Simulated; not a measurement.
`[SiH3]B1NC1[SeH]` + `C#C` → `C#C[SeH]` + `[SiH3]B1CN1`  (formal exchange of groups at the Se–C bond)

Isolated molecules relaxed with PBE0-D4/def2-TZVP; ΔE leaves out vibrations. CBS: MP2 limit from def2 TZ/QZ plus the TZ coupled-cluster correction, frozen cores. This one scheme is used for every species. DFT in def2-TZVPP. For Se outer-core shells are correlated without core-valence functions, which leaves a few kJ/mol of doubt a bond. Scalar relativity is left out up to krypton. One conformer a species, not always the lowest.

Problem. Is it downhill or uphill in electronic energy at CCSD(T)/CBS, and by how much? (Best estimate.)

Solution. The calculation gave: Uphill: ΔE = +12.9 kJ/mol.

Problem. What do these levels give: LDA (SPW92), LC-ωPBE, HF/def2-SVP, CCSD/def2-SVP, HF/def2-QZVPP, HF/CBS(def2)? (Best estimate.)

Solution. The calculation gave: LDA (SPW92) 4.4, LC-ωPBE 1.7, HF/def2-SVP 0.9, CCSD/def2-SVP 5.4, HF/def2-QZVPP 4.1, HF/CBS(def2) 4.0 kJ/mol.

Largest T1 diagnostic among the species: 0.014.

At CCSD(T), def2-SVP lies −6.7 kJ/mol from the extrapolated value and def2-TZVPP −3.3 kJ/mol. The D4 term adds +6.0 kJ/mol with B3LYP and +3.4 kJ/mol with PBE0; it sums over pairs of atoms, weighted by their polarisabilities, and B3LYP, whose exchange is more repulsive, gets the larger term.

B3LYP here is the variant with VWN-RPA as its local correlation; programs differ in this.

Wall-clock times of runs on species here (4 to 11 atoms): LC-wPBE/def2-TZVPP single point (3 runs), 1.5 to 3.3 s each; CCSD(T)/def2-SVP single point (4 runs), 0.25 to 5.5 s each; MP2/def2-QZVPP single point (3 runs), 8 to 25 s each; PBE0-D4/def2-TZVP vibrational analysis (4 runs), 6 s to 2.4 min each. They ran on 2 to 4 threads of AMD EPYC 7B13 or Arm Neoverse V1 (where recorded). Some hosts were shared, and the program was a development build.
